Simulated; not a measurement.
`COC1OC(OC2OC(C)c3ccccc32)c2ccccc21`. Total charge 0; singlet. Geometry r2SCAN-D4/def2-SVP.

```xyz
40

C    -0.815   -0.480   -3.982
O     0.012   -1.226   -3.113
C     1.224   -0.598   -2.837
O     1.075    0.621   -2.111
C     1.367    0.432   -0.731
O     0.204    0.297    0.048
C    -0.514    1.514    0.192
O     0.118    2.402    1.086
C    -0.478    2.320    2.394
C     0.412    1.535    3.349
C    -1.811    1.663    2.143
C    -2.897    1.447    2.992
C    -4.009    0.761    2.488
C    -4.024    0.285    1.168
C    -2.925    0.489    0.326
C    -1.834    1.194    0.829
C     2.129   -0.862   -0.681
C     2.785   -1.479    0.381
C     3.374   -2.729    0.155
C     3.282   -3.348   -1.101
C     2.601   -2.730   -2.156
C     2.039   -1.476   -1.928
H    -1.709   -1.087   -4.183
H    -0.303   -0.264   -4.941
H    -1.118    0.479   -3.526
H     1.730   -0.325   -3.788
H     1.933    1.320   -0.397
H    -0.571    2.011   -0.794
H    -0.596    3.360    2.752
H     0.531    0.504    2.982
H    -0.029    1.501    4.358
H     1.404    2.008    3.417
H    -2.890    1.806    4.026
H    -4.877    0.591    3.131
H    -4.900   -0.255    0.799
H    -2.916    0.099   -0.696
H     2.837   -1.003    1.365
H     3.906   -3.233    0.966
H     3.744   -4.328   -1.253
H     2.511   -3.220   -3.130
```

LC-ωPBE has ω = 0.4 bohr⁻¹. Single mean-field runs in def2-TZVP are fitted with def2-universal-jkfit.

(1) Estimate the orbital energies around the gap (eV) with PBE-D4/def2-SVP, r2SCAN-D4/def2-TZVP, PBE0-D4/def2-SVP, PBE0-D4/def2-TZVP, LC-ωPBE/def2-TZVP.

## Answers

(1) 
```json
{"orbital": "HOMO−5", "PBE-D4/def2-SVP": "-6.33", "r2SCAN-D4/def2-TZVP": "-6.68", "PBE0-D4/def2-SVP": "-7.84", "PBE0-D4/def2-TZVP": "-7.94", "LC-ωPBE/def2-TZVP": "-10.73"}
{"orbital": "HOMO−4", "PBE-D4/def2-SVP": "-6.27", "r2SCAN-D4/def2-TZVP": "-6.63", "PBE0-D4/def2-SVP": "-7.69", "PBE0-D4/def2-TZVP": "-7.78", "LC-ωPBE/def2-TZVP": "-10.54"}
{"orbital": "HOMO−3", "PBE-D4/def2-SVP": "-6.22", "r2SCAN-D4/def2-TZVP": "-6.52", "PBE0-D4/def2-SVP": "-7.37", "PBE0-D4/def2-TZVP": "-7.39", "LC-ωPBE/def2-TZVP": "-9.91"}
{"orbital": "HOMO−2", "PBE-D4/def2-SVP": "-6.13", "r2SCAN-D4/def2-TZVP": "-6.49", "PBE0-D4/def2-SVP": "-7.31", "PBE0-D4/def2-TZVP": "-7.33", "LC-ωPBE/def2-TZVP": "-9.84"}
{"orbital": "HOMO−1", "PBE-D4/def2-SVP": "-6.00", "r2SCAN-D4/def2-TZVP": "-6.36", "PBE0-D4/def2-SVP": "-7.23", "PBE0-D4/def2-TZVP": "-7.24", "LC-ωPBE/def2-TZVP": "-9.75"}
{"orbital": "HOMO", "PBE-D4/def2-SVP": "-5.86", "r2SCAN-D4/def2-TZVP": "-6.22", "PBE0-D4/def2-SVP": "-7.07", "PBE0-D4/def2-TZVP": "-7.07", "LC-ωPBE/def2-TZVP": "-9.56"}
{"orbital": "LUMO", "PBE-D4/def2-SVP": "-1.34", "r2SCAN-D4/def2-TZVP": "-1.31", "PBE0-D4/def2-SVP": "-0.46", "PBE0-D4/def2-TZVP": "-0.57", "LC-ωPBE/def2-TZVP": "1.52"}
{"orbital": "LUMO+1", "PBE-D4/def2-SVP": "-1.28", "r2SCAN-D4/def2-TZVP": "-1.24", "PBE0-D4/def2-SVP": "-0.38", "PBE0-D4/def2-TZVP": "-0.50", "LC-ωPBE/def2-TZVP": "1.60"}
{"orbital": "LUMO+2", "PBE-D4/def2-SVP": "-1.18", "r2SCAN-D4/def2-TZVP": "-1.13", "PBE0-D4/def2-SVP": "-0.29", "PBE0-D4/def2-TZVP": "-0.40", "LC-ωPBE/def2-TZVP": "1.71"}
{"orbital": "LUMO+3", "PBE-D4/def2-SVP": "-1.01", "r2SCAN-D4/def2-TZVP": "-0.93", "PBE0-D4/def2-SVP": "-0.10", "PBE0-D4/def2-TZVP": "-0.19", "LC-ωPBE/def2-TZVP": "1.92"}
{"orbital": "LUMO+4", "PBE-D4/def2-SVP": "0.94", "r2SCAN-D4/def2-TZVP": "1.20", "PBE0-D4/def2-SVP": "1.81", "PBE0-D4/def2-TZVP": "1.33", "LC-ωPBE/def2-TZVP": "3.40"}
{"orbital": "LUMO+5", "PBE-D4/def2-SVP": "1.08", "r2SCAN-D4/def2-TZVP": "1.33", "PBE0-D4/def2-SVP": "1.95", "PBE0-D4/def2-TZVP": "1.40", "LC-ωPBE/def2-TZVP": "3.43"}
```

Wall time of the runs with 40 atoms in the input: PBE-D4/def2-SVP single point, 4.2 s; PBE0-D4/def2-SVP single point, 4.9 s; PBE0-D4/def2-TZVP single point, 5.5 s; LC-wPBE/def2-TZVP single point, 8.5 s; r2SCAN-D4/def2-TZVP single point, 9.5 s. They ran on one NVIDIA H100 GPU, with 2 threads of AMD EPYC 7R13. Launch command: `dft run in.yaml --threads 2 --pin off --events-out ev --progress --plain --max-ram 32768MiB --backend cuda --devices 0, --max-vram 18GiB`. This isn't a like-for-like benchmark. The hosts and some GPUs were shared, so the times are rough. The program was a development build.
